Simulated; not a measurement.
Reactions of `[SiH3][CH2][GaH2]`.

Calculated with an electronic-structure code (gas phase, PBE0-D4/def2-TZVP geometries, no zero-point term in ΔE). CBS: MP2 limit from def2 TZ/QZ plus the TZ coupled-cluster correction, frozen cores. This one scheme is used for every species. DFT in def2-TZVPP. For Ga, Ge outer-core shells are correlated without core-valence functions, which leaves a few kJ/mol of doubt a bond. Scalar relativity is left out up to krypton. One conformer a species, not always the lowest. Close contacts that the SMILES don't draw, and that count in the energies: Ga···N 2.16 Å in `CC(N)(N)[CH2][GaH2]`; Ga···Cl 2.78 Å in `Cl[SiH2][CH2][GaH2]`.

```
                                                                                      reaction  PBE0-D4 (kJ/mol)  CCSD(T)/CBS(def2) (kJ/mol)
                                         `[SiH3][CH2][GaH2]` + `C=S` → `[SiH3]CC=S` + `[GaH3]`                10                          23
                               `[SiH3][CH2][GaH2]` + `ClCCl` → `[SiH3]C(Cl)Cl` + `[CH3][GaH2]`                22                          20
                                       `[SiH3][CH2][GaH2]` + `O=CO` → `O=COC[SiH3]` + `[GaH3]`               106                         111
                                               `[SiH3][CH2][GaH2]` + H₂ → `[GaH3]` + `C[SiH3]`               -19                         -11
                                 `[SiH3][CH2][GaH2]` + `CC(N)N` → `CC(N)(N)[CH2][GaH2]` + SiH₄               -14                         -18
                    `[SiH3][CH2][GaH2]` + `S[S][GeH3]` → `[SiH3][CH2][GaH][SH]` + `[SH][GeH3]`              -145                        -151
                   `[SiH3][CH2][GaH2]` + `O[SiH](Cl)Cl` → `[SiH3]O[SiH](Cl)Cl` + `[CH3][GaH2]`               -85                         -93
                   `[SiH3][CH2][GaH2]` + `C=C[SiH](C)O` → `C=C[SiH](C)O[SiH3]` + `[CH3][GaH2]`               -90                         -97
`[SiH3][CH2][GaH2]` + `[OH][Ge]([OH])([F])[Cl]` → `Cl[SiH2][CH2][GaH2]` + `[OH][GeH]([OH])[F]`               -46                         -48
                         `[SiH3][CH2][GaH2]` + `BN[SiH3]` → `BN([SiH3])[SiH3]` + `[CH3][GaH2]`               -24                         -30
```

Largest T1 diagnostic: 0.016, for `C=S`.

Wall-clock times of runs on species here (2 to 17 atoms): PBE0-D4/def2-TZVPP single point (26 runs), 0.05 to 11 s each on 2 to 4 threads, plus one NVIDIA H100 GPU for 2 of the runs; PBE0-D4/def2-TZVP vibrational analysis (20 runs), 0.15 s to 7.6 min each on 2 to 4 threads, plus one NVIDIA H100 GPU for one of the runs. They ran on various AMD EPYC, Arm Neoverse and Intel Xeon processors (where recorded). Some hosts and some GPUs were shared, so the times are rough. The program was a development build.
